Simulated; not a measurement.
Reaction (formal exchange of groups at the Si–Si bond): `C[SiH2][SiH2][SeH]` + `N=CO` → `N=C(O)[SiH2][SeH]` + `C[SiH3]`

Gas-phase electronic energies from the program, PBE0-D4/def2-TZVP geometries. CCSD(T)/CBS is the MP2 limit (def2-TZVPP, def2-QZVPP) plus CCSD(T) − MP2 in def2-TZVPP, frozen cores. This one scheme is used for every species. Functionals use def2-TZVPP. B3LYP here is the variant with VWN-RPA as its local correlation; programs differ in this. For Se outer-core shells are correlated without core-valence functions, which leaves a few kJ/mol of doubt a bond. Scalar relativity is left out up to krypton. One conformer a species, not always the lowest.

**Question.** Is it downhill or uphill in electronic energy at CCSD(T)/CBS, and by how much? (Estimate.)

**Answer.** Computed: Uphill: ΔE = +0.30 eV.

**Question.** What do these levels give: ωB97X-V, B2PLYP, PBE0, B3LYP, CCSD(T)/def2-TZVPP, MP2/CBS(def2)? (Best estimate.)

**Answer.** The calculation gave: ωB97X-V 0.31, B2PLYP 0.26, PBE0 0.40, B3LYP 0.28, CCSD(T)/def2-TZVPP 0.29, MP2/CBS(def2) 0.26 eV.

Largest T1 diagnostic among the species: 0.014.

Wall-clock times of runs on species here (6 to 12 atoms): PBE0-D4/def2-TZVPP single point (4 runs), 0.7 to 4.3 s each on 2 to 4 threads; CCSD(T)/def2-QZVPP single point, 9.2 min on 2 threads. They ran on various AMD EPYC and Arm Neoverse processors. The hosts were shared, and the program was a development build.
